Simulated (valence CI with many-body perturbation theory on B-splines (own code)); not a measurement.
Results of a calculation; reference values are marked as such.
**Lr⁸¹⁺: what each term of the Hamiltonian does**

Method: valence CI with perturbative core correlation (CI+MBPT): four valence electrons over a frozen Dirac-Fock core [Ar], radial functions for each j: 9 s, 9 p, 10 d, 8 f, 5 g, 3 h, 1 i, with the one-electron correlation potential Σ1, the two-electron term Σ2, the three-electron term Σ3, Breit, model QED; selected CI, second order for the rest (own B-spline code, finite nucleus).

No measured spectrum was set against this ion. As an estimate, large intervals hold to a few tenths of a per cent, small ones and those within an open d or f shell to about a per cent. Only levels of the ground parity were solved; by the run's estimate the other parity begins above the list, which can be wrong where configurations are misplaced.

Each rung adds one term. CI alone is the Dirac-Coulomb CI over the frozen core; QED comes last and gives the full result, which names the levels. Energies are above (3d3/2^4) J=0 on the same rung, in cm⁻¹.

Levels are named by their leading jj configuration (3d3/2^4 stands for four electrons in 3d with j = 3/2), which in mixed levels can hold well under half, so a name can repeat and another be missing.

```
              Level  CI alone     Σ1     Σ2     Σ3   Breit    QED     Full
(3d3/2^3 3d5/2) J=1   2686810  +6220  +8192  +1217  -50971  +6294  2657760
(3d3/2^3 3d5/2) J=4   2850970  +6255  +8126    -36  -93351  +6300  2778270
(3d3/2^3 3d5/2) J=2   2902550  +6284  +5026  +1494  -69067  +6316  2852610
(3d3/2^3 3d5/2) J=3   2939520  +6287  +5428   +618  -71780  +6309  2886380
```

The middle columns are the shifts that each term adds.

**Question.** How does the ionisation energy move along the ladder, and which term matters most?

**Answer.** CI alone 11480, + Σ1 11483, + Σ2 11493, + Σ3 11493, + Breit 11476, + QED 11477 eV. The largest step is Breit, -17 eV. NIST lists 11470 ± 160 eV (theoretical).

Time and hardware: the run behind this took 44 s of wall time on one thread of Arm Neoverse V1. The host was shared with other jobs, which can slow a run.
